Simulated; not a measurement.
Pb4+, 78 electrons, occupied as [Kr] 4d10 4f14 5s1 5p6 5d10 6d1 (not the ground configuration). All-electron calculation, Dirac Kohn-Sham, SOGGA, spin-unpolarised, spherical densities, point nucleus; open shells fill j = l - 1/2 first. Program: a radial shooting solver on a logarithmic mesh with Libxc functionals.

Radial electron density D(r) = 4 pi r^2 rho(r):

| r (bohr) | D(r) (e/bohr) |
|---|---|
| 0.001131 | 15.28 |
| 0.001317 | 18.90 |
| 0.001533 | 23.26 |
| 0.001799 | 28.77 |
| 0.002095 | 34.95 |
| 0.002439 | 42.13 |
| 0.002839 | 50.31 |
| 0.003332 | 59.95 |
| 0.003878 | 69.90 |
| 0.004515 | 80.34 |
| 0.005256 | 90.82 |
| 0.006168 | 101.2 |
| 0.007181 | 109.8 |
| 0.00836 | 116.2 |
| 0.009732 | 119.8 |
| 0.01142 | 120.3 |
| 0.0133 | 117.7 |
| 0.01548 | 113.3 |
| 0.01802 | 108.7 |
| 0.02098 | 106.4 |
| 0.02462 | 108.8 |
| 0.02866 | 116.8 |
| 0.03336 | 129.3 |
| 0.03884 | 142.8 |
| 0.04558 | 152.5 |
| 0.05306 | 152.9 |
| 0.06177 | 144.2 |
| 0.07191 | 131.3 |
| 0.08439 | 122.4 |
| 0.09824 | 124.9 |
| 0.1144 | 136.0 |
| 0.1331 | 144.7 |
| 0.1562 | 138.6 |
| 0.1819 | 117.1 |
| 0.2118 | 93.18 |
| 0.2465 | 82.19 |
| 0.2893 | 87.91 |
| 0.3368 | 96.65 |
| 0.3921 | 93.52 |
| 0.4564 | 75.80 |
| 0.5314 | 53.00 |
| 0.6236 | 35.27 |
| 0.7259 | 27.57 |
| 0.8451 | 24.76 |
| 0.9838 | 21.96 |
| 1.155 | 17.03 |
| 1.344 | 11.45 |
| 1.565 | 6.588 |
| 1.822 | 3.290 |
| 2.138 | 1.470 |
| 2.488 | 0.7771 |
| 2.897 | 0.5400 |
| 3.373 | 0.4086 |
| 3.958 | 0.2543 |
| 4.607 | 0.1235 |
| 5.364 | 0.04396 |
| 6.244 | 0.01078 |
| 7.328 | 0.001549 |
| 8.531 | 0.0001498 |

D(r) has 4 maxima, at r = 0.0108, 0.0494, 0.137, 0.353 bohr, and minima at 0.0213, 0.0878, 0.250 bohr, inside which lie 2.04, 11.01, 30.08 electrons.

Run time: the calculation behind this took 0.29 s of wall time on one thread (processor not recorded).
